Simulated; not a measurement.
The silver ion Ag3+, configuration [Kr] 4d(up 4, down 4) (spins set by hand, not the high-spin state).

Calculated with a radial shooting solver on a logarithmic mesh with Libxc functionals: scalar-relativistic Kohn-Sham, BLYP, spin-polarised, spherical densities, finite nucleus; Fermi nuclear charge, rms radius 4.5454 fm.

Energy parts (eV):
| part | energy |
|---|---|
| total | -144603.563 |
| kinetic | 150231.677 |
| electron-nucleus | -347810.390 |
| Hartree | 57013.780 |
| exchange-correlation | -4038.631 |

Orbitals (lengths in bohr, moments of r in powers of bohr):
orbital  occ.  eigenvalue (eV)      <r^4>      <r>     <r^2>
1s          2        -25372.99  4.450e-06  0.03111  0.001308
2s          2        -3769.718  0.0007913   0.1349   0.02146
2p          6        -3385.855  0.0005673   0.1177   0.01691
3s          2        -723.0008    0.03703   0.3686    0.1554
3p          6        -596.9382    0.03962   0.3676    0.1570
3d         10        -398.0356    0.03800   0.3458    0.1424
4s          2        -133.5574      1.286   0.9050    0.9272
4p          6         -96.6746      1.925   0.9861     1.112
4d          8         -43.6147      6.211    1.252     1.856

The highest occupied level is 4d at -43.615 eV. Summed over all electrons, <r^2> = 26.20 bohr^2, which gives a Langevin (diamagnetic) susceptibility term of -20.7 x 10^-6 cm^3/mol. The density falls to 0.001 e/bohr^3 at r = 3.09 bohr. The electron density at the nucleus is 1.494e+05 e/bohr^3 (large components only).

The calculation behind this took 0.27 s of wall time on one thread (processor not recorded).
